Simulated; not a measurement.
Series MgX2: PBE0-D4/def2-TZVP single points on relaxed structures, gas phase. Core potentials for I, no spin–orbit coupling. Binding counts from free atoms in the multiplicity of their measured ground term, without zero-point energy. The structures are stationary points that may keep the symmetry of their start. Remarks come from the PBE and PBE0 runs and from stability tests at other levels; not every state was tested. HOMO above LUMO (over both spins in singlets and doublets, within one spin in higher multiplets; at PBE or PBE0), or a gap under 0.15 eV within one spin, warns that the state may not be the lowest or that an electron is smeared out.

```
            species  atoms    state             geometry  HOMO (eV)  LUMO (eV)  gap (eV)  vertical IE (eV)  vertical triplet (eV)  binding per atom (eV)  point group (within 0.1 Å)                                                                                                                                                                     remarks
              MgBr2      3  singlet  r2SCAN-D4/def2-TZVP      -8.47      -1.87      6.60             10.45                   5.08                   2.38                         D∞h                                                           gap within one spin near zero at PBE or PBE0 (+1 doublet), gap within one spin near zero at PBE or PBE0 (triplet)
               MgH2      3  singlet    PBE0-D4/def2-TZVP      -7.21      -0.53      6.68              9.59                   4.79                   1.46                         D∞h                                                                                                                                                                           –
               MgI2      3  singlet  r2SCAN-D4/def2-TZVP      -7.76      -1.92      5.84              9.55                   4.41                   1.98                         D∞h  gap within one spin near zero at PBE or PBE0 (+1 doublet), HOMO above LUMO (+1 doublet), gap within one spin near zero at PBE or PBE0 (triplet), HOMO above LUMO (triplet)
              MgCl2      3  singlet    PBE0-D4/def2-TZVP      -9.02      -1.79      7.23             11.16                   5.63                   2.69                         D∞h                                                           gap within one spin near zero at PBE or PBE0 (+1 doublet), gap within one spin near zero at PBE or PBE0 (triplet)
   Mg(OH)2 (MgO2H2)      5  singlet  r2SCAN-D4/def2-TZVP      -7.87      -0.99      6.88             10.14                   5.15                   3.34                           –                                                           gap within one spin near zero at PBE or PBE0 (+1 doublet), gap within one spin near zero at PBE or PBE0 (triplet)
Mg(SiH3)2 (MgSi2H6)      9  singlet  r2SCAN-D4/def2-TZVP      -6.58      -1.36      5.22              8.33                   3.54                   2.56                           –                                                                                                                                                                           –
Mg(OMe)2 (C2H6MgO2)     11  singlet   r2SCAN-D4/def2-SVP      -7.07      -1.10      5.97              8.93                   4.34                   3.76                          D3                                                           gap within one spin near zero at PBE or PBE0 (+1 doublet), gap within one spin near zero at PBE or PBE0 (triplet)
Mg(vinyl)2 (C4H6Mg)     11  singlet     PBE0-D4/def2-SVP      -6.78      -0.63      6.16              8.59                   4.01                   3.96                          C2                                                                                                                                                                           –
```

Estimate the rows for Mg(CN)2 (MgC2N2) (singlet, PBE0-D4/def2-SVP geometry); Mg(CCH)2 (C4H2Mg) (singlet, PBE-D4/def2-SVP geometry); MgMe2 (C2H6Mg) (singlet, B3LYP-D4/def2-TZVP geometry).


```
          species  atoms    state            geometry  HOMO (eV)  LUMO (eV)  gap (eV)  vertical IE (eV)  vertical triplet (eV)  binding per atom (eV)  point group (within 0.1 Å)                                                                                                            remarks
 Mg(CN)2 (MgC2N2)      5  singlet    PBE0-D4/def2-SVP      -9.79      -1.86      7.93             11.78                   5.62                   4.75                         D∞h                                                                                                                  –
Mg(CCH)2 (C4H2Mg)      7  singlet     PBE-D4/def2-SVP      -7.69      -0.80      6.88              9.52                   4.64                   4.48                         D∞h  gap within one spin near zero at PBE or PBE0 (+1 doublet), gap within one spin near zero at PBE or PBE0 (triplet)
   MgMe2 (C2H6Mg)      9  singlet  B3LYP-D4/def2-TZVP      -6.45      -0.51      5.94              8.45                   4.10                   3.41                          D3                                                                                                                  –
```

The gap (eV) runs from 5.22 (Mg(SiH3)2) to 7.93 (Mg(CN)2). The vertical IE (eV) runs from 8.33 (Mg(SiH3)2) to 11.78 (Mg(CN)2). The vertical triplet (eV) runs from 3.54 (Mg(SiH3)2) to 5.63 (MgCl2).

Wall times, where recorded: PBE0-D4/def2-TZVP relaxation (2 runs, 3 atoms), 0.55 to 2.5 s each; PBE-D4/def2-SVP relaxation (7 atoms), 2.1 s; B3LYP-D4/def2-TZVP relaxation (9 atoms), 3.7 s; r2SCAN-D4/def2-TZVP relaxation (4 runs, 3 to 9 atoms), 3.1 to 12 s each; PBE0-D4/def2-TZVP single point (33 runs, 3 to 11 atoms), 0.15 to 50 s each; r2SCAN-D4/def2-SVP relaxation (11 atoms), 18 s; PBE0-D4/def2-SVP relaxation (2 runs, 5 to 11 atoms), 4.7 to 38 s each. They ran on 4 threads of various AMD EPYC, Arm Neoverse and Intel Xeon processors. Launch command: `dft run in.yaml --threads 4 --pin off --events-out ev --progress --plain --max-ram 3916MiB`. Each time covers all that its run computed. The hosts were shared, and the program was a development build.
